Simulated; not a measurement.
Results of a calculation; reference values are marked as such.
Isoelectronic series with 1 electrons, each ion in its NIST ground configuration. Code: a radial shooting solver on a logarithmic mesh with Libxc functionals. Model: scalar-relativistic Kohn-Sham, r2SCAN, spin-polarised, spherical densities, finite nucleus; open shells are filled with parallel spins first (spin-orbit coupling, left out, can overturn this in heavy ions); meta-GGA in the generalised Kohn-Sham scheme; Fermi nuclear charge, rms radius of each element as measured or else 0.836 A^(1/3) + 0.57 fm. Total energies (hartree) and mean radii <r> (bohr) (* marks an orbital that is empty in some or all of the ions):

ion     configuration  E (hartree)   2p up*   2s up*    1s up
Se33+             1s1   -587.20422   0.1461   0.1745  0.04321
Ru43+             1s1   -994.36364   0.1118   0.1325  0.03290
In48+             1s1  -1241.58188  0.09985   0.1178  0.02927
Xe53+             1s1  -1519.49968  0.09007   0.1057  0.02629
Pr58+             1s1   -1829.6187  0.08192  0.09561  0.02378
Gd63+             1s1   -2173.7006  0.07501  0.08697  0.02163
Tm68+             1s1   -2553.9085  0.06906  0.07948  0.01977
W73+              1s1   -2972.7533  0.06389  0.07291  0.01814
Au78+             1s1   -3433.3405  0.05934  0.06707  0.01668
Po83+             1s1   -3939.3351  0.05531  0.06183  0.01537
Ac88+             1s1   -4495.3159  0.05170  0.05707  0.01418
Pu93+             1s1   -5106.6197  0.04845  0.05272  0.01309
Es98+             1s1   -5781.1262  0.04551  0.04870  0.01207
Rf103+            1s1   -6526.7335  0.04283  0.04495  0.01112
Mt108+            1s1   -7355.3454  0.04037  0.04142  0.01022

Run times: 15 timed runs behind this took 0.03 s of wall time each, on one thread (processor not recorded).
